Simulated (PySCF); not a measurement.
Substituent chemical shifts

Parent skeleton `[CH2:1]=[N:2][SiH:3]([Cl:4])[C:5]#[C:6][CH3:7]`; one hydrogen on atom 3 is replaced by X. Hydrogens on one atom are averaged.

Level of theory: shieldings: GIAO PBE0/pcSseg-1, coordinates at the GFN2-xTB level, in PySCF (one conformer, relativity neglected, rapidly exchanging positions averaged, gas phase).

Shifts are taken against calculated references (same method and geometry level): ¹³C (186.93 ppm) and ²⁹Si (349.16 ppm) and ¹H (31.72 ppm) against TMS; NH3 for ¹⁵N (267.73 ppm); ³⁵Cl (949.78 ppm) vs HCl.

Known members:
```tsv
X	C1	N2	Si3	Cl4	C5	C6	C7	H(C1)	H(C7)
N=CH2	174.4	417.2	-47.3	37.0	81.9	113.0	5.6	8.70	2.09
CH2CN	175.0	418.9	-29.1	42.3	79.6	117.0	5.6	8.63	2.17
Cl	173.8	422.7	-34.7	86.7	84.6	113.0	5.6	8.57	2.10
ethynyl	172.6	421.7	-57.1	62.3	82.3	112.7	5.7	8.65	2.10
CHCl2	177.3	413.6	-38.7	37.3	78.4	115.4	5.6	8.69	2.14
```

Four more derivatives gave (δ, ppm):
| compound | C1 | N2 | Si3 | Cl4 | C5 | C6 | C7 | H(C1) | H(C7) |
| --- | --- | --- | --- | --- | --- | --- | --- | --- | --- |
| 1 | 171.2 | 424.5 | -57.1 | 65.1 | 84.4 | 111.3 | 5.7 | 8.60 | 2.08 |
| 2 | 174.1 | 421.5 | -35.3 | 40.3 | 82.7 | 113.5 | 5.7 | 8.75 | 2.09 |
| 3 | 169.6 | 417.9 | -44.3 | 82.8 | 82.0 | 112.7 | 5.6 | 8.50 | 2.09 |
| 4 | 174.8 | 420.9 | -36.7 | 45.7 | 82.8 | 113.5 | 5.7 | 8.79 | 2.08 |

Their substituents are NMe2, isopropenyl, propynyl, vinyl. Which is which?

Answers

1: X = propynyl (C=N[Si](Cl)(C#CC)C#CC); 2: X = isopropenyl (C=N[Si@@](Cl)(C#CC)C(=C)C); 3: X = NMe2 (C=N[Si@](Cl)(C#CC)N(C)C); 4: X = vinyl (C=C[Si@](Cl)(C#CC)N=C).

Experimental scales use liquid or dissolved standards, which lie at an offset from isolated NH3 (liquid NH3: subtract about 20 ppm). Unscaled 15N shifts of sp2 nitrogen come out 20 to 40 ppm too high even then.

Timing: 9 timed runs behind this (PBE0/pcSseg-1 NMR shielding; inputs of 13 to 21 atoms) needed 50 s to 2.1 min of wall time each (median 67 s), on one thread of Arm Neoverse N1 or Arm Neoverse V1. The hosts were shared with other jobs, which can slow a run.
